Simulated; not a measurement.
Reaction (ligand exchange at the Sn–C bond): `F[SiH2][CH2][SnH2][F]` + HI → `[F][SnH2][I]` + `C[SiH2]F`

Calculated with an electronic-structure code (gas phase, PBE0-D4/def2-TZVP geometries, no zero-point term in ΔE). CCSD(T)/CBS adds triple-zeta CCSD(T) − MP2 to the extrapolated MP2 energy (def2 sets, frozen cores). def2 core potentials past Kr. For I, Sn outer-core shells are correlated without core-valence functions, which leaves a few kJ/mol of doubt a bond. One conformer a species, not always the lowest.

`F[SiH2][CH2][SnH2][F]`:

Cartesian coordinates in Å:
```
F -0.988 -1.594 2.327
Si 0.052 -0.832 1.369
C -0.892 -0.113 -0.061
Sn 0.376 0.933 -1.416
F 2.111 0.713 -0.588
H 1.036 -1.837 0.909
H 0.689 0.232 2.178
H -1.650 0.584 0.306
H -1.399 -0.910 -0.612
H 0.132 2.617 -1.465
H 0.534 0.206 -2.947
```

HI:

```xyz
2

I     0.777    0.178    0.110
H    -0.777   -0.178   -0.110
```

`[F][SnH2][I]`:

Cartesian coordinates in Å:
```
F 0.376 1.078 1.480
Sn 0.198 0.009 -0.101
I -2.300 -0.897 -0.081
H 0.430 1.081 -1.396
H 1.295 -1.271 0.098
```

`C[SiH2]F`:

Cartesian coordinates in Å:
```
C -0.646 -0.723 0.173
Si 0.550 0.646 -0.189
F 1.619 0.748 1.003
H -1.181 -0.539 1.107
H -1.383 -0.800 -0.631
H -0.131 -1.683 0.255
H 1.308 0.391 -1.440
H -0.137 1.959 -0.279
```

```json
{"species": "`F[SiH2][CH2][SnH2][F]`", "CCSD(T)/CBS(def2) energy (Eh)": "-744.44824"}
{"species": "HI", "CCSD(T)/CBS(def2) energy (Eh)": "-298.03592"}
{"species": "`[F][SnH2][I]`", "CCSD(T)/CBS(def2) energy (Eh)": "-612.52381"}
{"species": "`C[SiH2]F`", "CCSD(T)/CBS(def2) energy (Eh)": "-430.00374"}
```

(1) Work out ΔE.

Largest T1 diagnostic among the species: 0.013.

## Answers

(1) ΔE = (-612.52381) + (-430.00374) − (-744.44824) − (-298.03592) = -0.04339 Eh = -113.9 kJ/mol.

In def2-TZVPP, CCSD(T) changes the Hartree–Fock value by +31.8 kJ/mol (the triples alone add +2.5 kJ/mol) and MP2 changes it by +26.1 kJ/mol. The D4 term adds +5.4 kJ/mol with B3LYP and +3.1 kJ/mol with PBE0; it sums over pairs of atoms, weighted by their polarisabilities, and B3LYP, whose exchange is more repulsive, gets the larger term.

B3LYP here is the variant with VWN-RPA as its local correlation; programs differ in this.

Wall times of runs on species here (2 to 11 atoms): PBE0-D4/def2-TZVPP single point (4 runs), 0.35 to 6 s each on 2 threads; CCSD(T)/def2-TZVPP single point (4 runs), 0.8 to 95 s each on 2 threads, plus one NVIDIA H100 GPU for 2 of the runs; PBE0-D4/def2-TZVP relaxation (4 runs), 2 to 38 s each on 2 threads, plus one NVIDIA H100 GPU for one of the runs; PBE0-D4/def2-TZVP vibrational analysis (3 runs), 3.6 to 79 s each on 2 threads. The processor was AMD EPYC 7R13 (where recorded). Some hosts and some GPUs were shared, and the program was a development build.
